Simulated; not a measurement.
Reactions of `C[SiH](N)S`.

Computed with an electronic-structure code on PBE0-D4/def2-TZVP structures; ΔE is electronic, products minus reactants. CCSD(T)/CBS adds triple-zeta CCSD(T) − MP2 to the extrapolated MP2 energy (def2 sets, frozen cores). This one scheme is used for every species. DFT in def2-TZVPP. B3LYP here is the variant with VWN-RPA as its local correlation; programs differ in this. Elements past krypton have def2 core potentials. For Sb, Se outer-core shells are correlated without core-valence functions, which leaves a few kJ/mol of doubt a bond. Scalar relativity is left out up to krypton. One conformer a species, not always the lowest.

```tsv
reaction	CCSD(T)/CBS(def2) (eV)
`C[SiH](N)S` + `[SH][SbH2]` → `C[S][SbH2]` + `N[SiH2]S`	?
`C[SiH](N)S` + CH₃OH → `CO[SiH](C)N` + H₂S	-0.45
`C[SiH](N)S` + HCl → `C[SiH](S)Cl` + NH₃	-0.51
`C[SiH](N)S` + `CB(O)[SeH]` → `COB(C)[SeH]` + `N[SiH2]S`	?
`C[SiH](N)S` + NH₃ → `C[SiH](N)N` + H₂S	0.06
`C[SiH](N)S` + CH₃NH₂ → `CN[SiH](C)N` + H₂S	0.02
`C[SiH](N)S` + H–F → `C[SiH](F)S` + NH₃	-0.90
```

Problem. Fill in the missing values. (Best estimate.)

Solution. The program gave: `C[SiH](N)S` + `[SH][SbH2]` → `C[S][SbH2]` + `N[SiH2]S`: +0.67 eV; `C[SiH](N)S` + `CB(O)[SeH]` → `COB(C)[SeH]` + `N[SiH2]S`: +0.99 eV.

Largest T1 diagnostic: 0.013, for `[SH][SbH2]`.

Wall times of runs on species here (2 to 15 atoms): PBE0-D4/def2-TZVPP single point (17 runs), 0.15 to 6 s each on 2 to 4 threads, plus one NVIDIA H100 GPU for one of the runs; PBE0-D4/def2-TZVP vibrational analysis (13 runs), 1.2 s to 2.2 min each on 2 to 4 threads. They ran on various AMD EPYC and Arm Neoverse processors (where recorded). Some hosts and some GPUs were shared with other jobs. The program was a development build.
